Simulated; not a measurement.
Polarisabilities and homonuclear dispersion coefficients (atomic units). Calculated with a radial shooting solver on a logarithmic mesh with Libxc functionals: non-relativistic Kohn-Sham, LDA (Slater exchange, VWN5 correlation), spin-unpolarised, spherical densities, point nucleus. Response by self-consistent Sternheimer equations with the Hartree and adiabatic LDA kernel. For heavy and open-shell atoms this level of theory can miss by tens of per cent. "Uncoupled" leaves out the induced potential. Quadrupole and octupole values are given only where no p, d or f shell is open. The Sternheimer factor gamma scales a distant field gradient at the nucleus by 1 - gamma.

species  configuration  alpha1 (bohr^3)  alpha1, uncoupled  alpha2 (bohr^5)  alpha3 (bohr^7)     C6      C8  Sternheimer gamma  recommended alpha1
In+      [Kr] 4d10 5s2            26.32              51.24            149.0             1543  181.3    5979              -17.7                   -
Mo+           [Kr] 4d5            22.79              33.69                -                -  147.9       -                  -                   -
O2+       [He] 2s2 2p2            1.670              2.533                -                -  2.277       -                  -                   -
Rb            [Kr] 5s1            300.5              380.0             8545           315100   4276  680900              -24.3       319.8 +/- 0.3
P2+       [Ne] 3s2 3p1            9.122              15.49                -                -  32.70       -                  -                   -
Cd+      [Kr] 4d10 5s1            23.71              38.51            128.2             1449  138.7    4296              -23.0                   -

Recommended values: Schwerdtfeger and Nagle, table of static dipole polarisabilities (2023 update), measured or computed.

Beside tabulated values, note that relativity, absent from the non-relativistic runs, is large for the heavy elements, and spin-unpolarised runs miss the spin-polarisation part of the exchange energy of open shells.

Time and hardware: 6 timed runs behind this took 0.12 to 3.1 s of wall time each (median 0.45 s), on one thread (processor not recorded).
